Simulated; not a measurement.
Input:

```yaml
crystal:
  periodic: [false, false, false]
  atoms:
    - { symbol: Hf, position_ang: [-0.3133, -0.3342, 0.8305] }
    - { symbol: O, position_ang: [1.0719, -0.4126, -1.3843] }
    - { symbol: O, position_ang: [-1.18, 0.2404, -0.6122] }
    - { symbol: H, position_ang: [-0.1371, -0.0021, -1.3127] }
    - { symbol: Cl, position_ang: [0.7147, 1.4673, 1.7318] }
    - { symbol: Cl, position_ang: [-1.734, -1.3506, 2.2817] }
    - { symbol: H, position_ang: [1.5778, 0.3918, -1.5347] }
basis:
  gaussian: { orbitals: def2-SVP }
hamiltonian:
  xc: pbe0
  dispersion: d4
relax:
  f_tol: 0.15
  max_steps: 25
  restrain:
    - { distance: [3, 1], at: 2.27, k: 30.0 }
    - { distance: [0, 1], at: 2.41, k: 30.0 }
    - { distance: [3, 2], at: 0.97, k: 30.0 }
output:
  orbitals: {}
```

Launched with:

```bash
$ dft run input.yaml --threads 2 --pin off --max-ram 3072MiB --backend cpu --events-out ev --progress --plain --runs-dir out
```

Hardware: 2 threads of Arm Neoverse V2 (shared host).

Question: Roughly how long does this run take, and how much memory?

Answer: 52 s, with a peak of 0.24 GiB, for 17 ionic steps.
